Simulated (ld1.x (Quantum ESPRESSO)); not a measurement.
## Building the ultrasoft potential for hafnium (LDA (PZ), scalar-relativistic).

hafnium, ultrasoft, made with ld1.x (Quantum ESPRESSO) 7.5 (LDA (PZ), scalar-relativistic). Core [Xe] 4f14, reference 5d2 6s2 6p0. Waves: 6s (bound): rcut 2.40, rcutus 3.35 bohr; 6s channel at 0.55 Ry: rcut 2.40, rcutus 3.35 bohr; 6p (bound, empty): rcut 4.10, rcutus 4.70 bohr; 6p channel at 4.05 Ry: rcut 4.10, rcutus 4.70 bohr; 5d (bound): rcut 2.90, rcutus 3.05 bohr; 5d channel at 0.7 Ry: rcut 2.90, rcutus 3.05 bohr. Local part: all-electron potential smoothed inside 3.55 bohr (lloc = -1). Core correction: a·sin(br)/r model core, default radius (core density twice the valence density). Augmentation charge: built from norm-conserving waves at rcut, not smoothed further.

All-electron outer shells of the reference configuration (LDA (PZ), scalar-relativistic, ld1.x):

| shell | level (eV) | outermost node (bohr) | outermost maximum (bohr) |
| --- | --- | --- | --- |
| 5p | -35.71 | 0.60 | 1.16 |
| 4f | -17.03 | – | 0.45 |
| 6s | -5.27 | 1.37 | 2.89 |
| 5d | -2.87 | 0.67 | 1.71 |
| 6p | -1.47 | 1.66 | 4.05 |

(1) Is the overlap operator S = 1 + Σ q|β⟩⟨β| positive definite (Bessel basis up to 400 Ry)?

## Answers

(1) No: its lowest eigenvalue is -0.077, in the p channel, so the generalised eigenproblem breaks down once the basis is large enough.

Its largest configuration-test error is -16 meV (5d2 6s1 6p0). Test run stopped at test 2 of 9 (negative rho).

A Bessel basis up to 400 Ry misses an occupied level by 0.18 Ry, so cutoffs and ghosts were not judged. Its overlap operator is not positive definite in a basis up to 400 Ry (lowest eigenvalue p -0.08), so the file is unfit for use: the generalised eigenproblem breaks down once the basis is large enough, and its test numbers describe a broken file.

Time and hardware: the calculation behind this took 1.2 s on one thread (processor not recorded).
